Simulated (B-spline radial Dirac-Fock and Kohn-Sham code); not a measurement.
Model: independent-particle radiative and Coulomb Auger rates from relativistic LDA hole-state orbitals, with Dirac-Fock energies. Program: a B-spline atomic structure program. Free neutral atoms.

Problem. Order these holes by natural width, smallest first.
A. Np L2 (2p1/2)
B. Ra K (1s)
C. Bh L2 (2p1/2)
D. Mc L2 (2p1/2)
E. I K (1s)

Solution. A (8.76 eV), E (10.4 eV), C (14.7 eV), D (20.2 eV), B (77.8 eV).

Values without a named source are computed, but for edge energies of neutral atoms, which are taken from tables.
